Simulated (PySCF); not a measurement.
An equivalent PySCF input for Rn²⁺ (radon, charge +2), [Xe] 4f14 5d10 6s2 6p4, high-spin 3P determinant, with scalar relativity through the core potential:

```python
from pyscf import gto, scf, dft, mp, cc
import basis_set_exchange as bse
txt = bse.get_basis("aug-cc-pVDZ-PP", elements=["Rn"], fmt="nwchem", header=False)
cut = txt.index("\nECP")
mol = gto.M(atom="Rn 0 0 0", charge=2, spin=2, symmetry="D2h",
            basis=gto.basis.parse(txt[:cut]),
            ecp={"Rn": gto.basis.parse_ecp(txt[cut:])})
mf = dft.UKS(mol, xc="PBE")
mf.irrep_nelec = {'Ag': (4, 4), 'B1g': (1, 1), 'B2g': (1, 1), 'B3g': (1, 1), 'B1u': (2, 1), 'B2u': (2, 2), 'B3u': (2, 1)}
mf.kernel()
```

It reaches the same state as the run whose output follows, with an energy that differs only through the grid. The run itself started from symmetry-adapted Hartree-Fock orbitals and held the occupation by maximum overlap, on a logarithmic radial grid, so the iterations belong to that start.

```
SCF conv_tol = 1e-09
number electrons alpha = 13  beta = 11
XC functionals = PBE
    J. P. Perdew, K. Burke, and M. Ernzerhof.,  Phys. Rev. Lett. 77, 3865 (1996)
    J. P. Perdew, K. Burke, and M. Ernzerhof.,  Phys. Rev. Lett. 78, 1396 (1997)
    J. P. Perdew, K. Burke, and M. Ernzerhof.,  Phys. Rev. Lett. 77, 3865 (1996)
    J. P. Perdew, K. Burke, and M. Ernzerhof.,  Phys. Rev. Lett. 78, 1396 (1997)
cycle= 1 E= -287.545839804313  delta_E= -0.00523  |g|= 0.0117  |ddm|= 0.39
cycle= 2 E= -287.54589383892  delta_E= -5.4e-05  |g|= 0.0068  |ddm|= 0.0764
cycle= 3 E= -287.545911604037  delta_E= -1.78e-05  |g|= 0.000177  |ddm|= 0.0216
cycle= 4 E= -287.545911625353  delta_E= -2.13e-08  |g|= 4.89e-06  |ddm|= 0.00104
cycle= 5 E= -287.545911625368  delta_E= -1.56e-11  |g|= 1.79e-07  |ddm|= 2.7e-05
converged SCF energy = -287.545911625368  <S^2> = 2.0008247  2S+1 = 3.0005497
```

Energies and moments cover only the electrons outside the core potential. Spin-orbit coupling is strong in this species (close to jj coupling), so the high-spin LS determinant is a model state, not a physical level.
